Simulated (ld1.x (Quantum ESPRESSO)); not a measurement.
## americium (Am): what ld1.x (Quantum ESPRESSO) 7.5 does with a changed input

Command:

```bash
ld1.x < Am.in > Am.out
```

Input:

```
&input
   title='Am', zed=95., rel=1, dft='PBE', iswitch=3,
   config='[Rn] 5f6 6d1 7s2 7p0',
   nld=3, rlderiv=4.10, eminld=-6.0, emaxld=5.0, deld=0.02
 /
 &inputp
   pseudotype=3, lpaw=.true., tm=.true., lloc=-2, rcloc=2.60,
   nlcc=.true., new_core_ps=.true.,
   which_augfun='GAUSS', rmatch_augfun=2.55,
   file_pseudopw='Am.UPF', file_wfcaegen='ae.wfc', file_wfcncgen='nc.wfc', file_beta='beta', file_chi='chi', file_wfcusgen='us.wfc'
 /
6
6S  1  0   2.00   0.00  2.60  2.85  0.0
7S  2  0   2.00   0.00  2.60  2.85  0.0
6P  2  1   6.00   0.00  2.35  2.70  0.0
7P  3  1   0.00   0.00  2.35  2.70  0.0
6D  4  2   1.00   0.00  2.80  3.80  0.0
6D  3  2   0.00   1.35  2.80  3.80  0.0
 &test
   configts(1)='6s2 6p6 6d1 7s2 7p0'
 /
```

This is an input that runs to its end, with one change: pseudo principal number of 6D raised by one.

Q: How does the run end?

A: The program runs through. The occupied levels of the test differ from the all-electron ones by at most 0.00004 Ry (unchanged input: 0.00004 Ry). Messages: GAUSS augmentation functions are ususally harder than BESSEL; use BESSEL instead unless you have discontinuity in local potential.

```

     n l     nl             e AE (Ry)        e PS (Ry)    De AE-PS (Ry)
     1 0     6S   1( 2.00)       -3.97123       -3.97119       -0.00004
     2 1     6P   1( 6.00)       -1.86204       -1.86202       -0.00003
     3 2     6D   1( 1.00)       -0.15432       -0.15431       -0.00001
     2 0     7S   1( 2.00)       -0.32703       -0.32702       -0.00001
     3 1     7P   1( 0.00)       -0.08224       -0.08223       -0.00000

     eps = 4.9E-17  iter =  8

     Etot =  -60780.656295 Ry,  -30390.328147 Ha, -826962.957361 eV
     Etotps = -1056.315802 Ry,    -528.157901 Ha,  -14371.908640 eV

     Ekin =     167.410259 Ry,      83.705129 Ha,    2277.732603 eV
     Encl =    -275.879126 Ry,    -137.939563 Ha,   -3753.526732 eV
     Ehrt =      52.633152 Ry,      26.316576 Ha,     716.110518 eV
     Ecxc =   -1000.480086 Ry,    -500.240043 Ha,  -13612.225030 eV
     (Ecc =     -74.197358 Ry,     -37.098679 Ha,   -1009.506477 eV)

     ---------------------- End of pseudopotential test ----------------------
```

Timing: of two timed runs behind this, the shorter took 0.98 s of wall time and the longer 1.6 s, on one thread (processor not recorded).
